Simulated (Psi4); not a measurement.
C₂H₅, charge +1, singlet, at a GFN2-xTB geometry (a state made from the parent by changing its charge). Base run: BLYP/6-31G** (Psi4).

The Psi4 input:
```
memory 2 GB

molecule {
1 1
C     0.73149949   -0.11379721   -0.00501534
C    -0.63067040    0.14198877   -0.00022929
H     1.47429024    0.67438726   -0.10389260
H     1.12056285   -1.12450943    0.09092181
H    -1.11179911   -0.36768008    0.86634101
H    -0.93972155    1.18105279   -0.10094890
H    -1.14830696   -0.53239995   -0.72095357
}

set {
  basis 6-31g**
}

energy('blyp')
print_variables()
```

The base run was repeated with changes; each row names its change, and settings that it needs were set with it.

```json
[
 {"change": "base", "ΔE vs base (µEh)": "0.0", "SCF cycles": "8", "grid points": "151263", "basis functions": "55"},
 {"change": "dft_radial_points = 99", "ΔE vs base (µEh)": "0.0", "SCF cycles": "8", "grid points": "198614", "basis functions": "55"},
 {"change": "scf_type = out_of_core", "ΔE vs base (µEh)": "34.1", "SCF cycles": "8", "grid points": "151263", "basis functions": "55"},
 {"change": "diis_max_vecs = 3", "ΔE vs base (µEh)": "0.0", "SCF cycles": "11", "grid points": "151263", "basis functions": "55"},
 {"change": "guess = core", "ΔE vs base (µEh)": "0.0", "SCF cycles": "11", "grid points": "151263", "basis functions": "55"},
 {"change": "level_shift = 1.0", "ΔE vs base (µEh)": "0.0", "SCF cycles": "8", "grid points": "151263", "basis functions": "55"},
 {"change": "dft_radial_scheme = mura", "ΔE vs base (µEh)": "0.0", "SCF cycles": "8", "grid points": "152698", "basis functions": "55"},
 {"change": "diis_max_vecs = 15", "ΔE vs base (µEh)": "0.0", "SCF cycles": "8", "grid points": "151263", "basis functions": "55"},
 {"change": "guess = sadno", "ΔE vs base (µEh)": "0.0", "SCF cycles": "9", "grid points": "151263", "basis functions": "55"},
 {"change": "dft_radial_points = 150", "ΔE vs base (µEh)": "0.0", "SCF cycles": "8", "grid points": "299867", "basis functions": "55"},
 {"change": "guess = sap", "ΔE vs base (µEh)": "0.0", "SCF cycles": "9", "grid points": "151263", "basis functions": "55"},
 {"change": "dft_pruning_scheme = treutler", "ΔE vs base (µEh)": "1.8", "SCF cycles": "8", "grid points": "83779", "basis functions": "55"},
 {"change": "scf_initial_accelerator = ediis", "ΔE vs base (µEh)": "0.0", "SCF cycles": "8", "grid points": "151263", "basis functions": "55"}
]
```
